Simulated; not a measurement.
Values are calculated unless marked as measured or tabulated.
Fl, 114 electrons, occupied as [Rn] 5f14 6d10 7s2 7p2 (a chosen configuration; the ground configuration is not known).

Level of theory: scalar-relativistic Kohn-Sham, LDA (Slater exchange, VWN5 correlation), spin-polarised, spherical densities, point nucleus; open shells are filled with parallel spins first (spin-orbit coupling, left out, can overturn this in heavy ions); hard spherical wall at 2.5 bohr (a radial shooting solver on a logarithmic mesh with Libxc functionals).

Energy parts (hartree):
total: -49402.8617
kinetic: 68189.1702
electron-nucleus: -134486.3100
Hartree: 17582.9497
exchange-correlation: -688.6715

Orbitals (lengths in bohr, moments of r in powers of bohr; r(max) is where P^2 peaks):
orbital  occ.  eigenvalue (hartree)    r(max)       <r>
1s up       1             -7486.367  0.004916  0.009361
1s down     1             -7486.362  0.004916  0.009361
2s up       1             -1537.924   0.03275   0.03945
2s down     1             -1537.921   0.03275   0.03945
2p up       3             -1127.131   0.03109   0.04061
2p down     3             -1127.127   0.03109   0.04061
3s up       1             -412.5158   0.09551    0.1035
3s down     1             -412.5127   0.09551    0.1035
3p up       3             -303.5391    0.1055    0.1146
3p down     3             -303.5360    0.1055    0.1146
3d up       5             -242.3156   0.08760    0.1060
3d down     5             -242.3127   0.08760    0.1060
4s up       1             -117.8150    0.2122    0.2210
4s down     1             -117.8110    0.2122    0.2210
4p up       3             -82.71604    0.2408    0.2513
4p down     3             -82.71187    0.2408    0.2513
4d up       5             -59.46272    0.2438    0.2597
4d down     5             -59.45840    0.2438    0.2597
4f up       7             -38.18330    0.2049    0.2460
4f down     7             -38.17918    0.2049    0.2460
5s up       1             -30.11254    0.4219    0.4347
5s down     1             -30.10537    0.4219    0.4347
5p up       3             -18.39325    0.4892    0.5090
5p down     3             -18.38587    0.4892    0.5089
5d up       5              -9.87733    0.5378    0.5738
5d down     5              -9.86847    0.5378    0.5737
5f up       7              -2.15452    0.5909    0.6812
5f down     7              -2.14296    0.5907    0.6807
6s up       1              -4.69741    0.8334    0.8869
6s down     1              -4.68034    0.8333    0.8868
6p up       3              -1.58536     1.029     1.120
6p down     3              -1.56602     1.029     1.118
6d up       5               0.64266     1.310     1.367
6d down     5               0.67110     1.305     1.363
6f up       0               2.63990     1.660     1.560
6f down     0               2.68213     1.652     1.555
7s up       1               1.03633     1.675     1.564
7s down     1               1.08175     1.670     1.561
7p up       2               2.51565     1.847     1.584
7p down     0               2.56813     1.844     1.584
7d up       0               4.39240     1.961     1.520
7d down     0               4.43928     1.960     1.523

The highest occupied level is 7p up at 68.454 eV. Summed over all electrons, <r^2> = 57.27 bohr^2, which gives a Langevin (diamagnetic) susceptibility term of -45.4 x 10^-6 cm^3/mol. The pressure on the wall is 6740 GPa. Spin moment in Bohr magnetons: 2.

Run time: the run behind this took 0.46 s of wall time on one thread (processor not recorded).
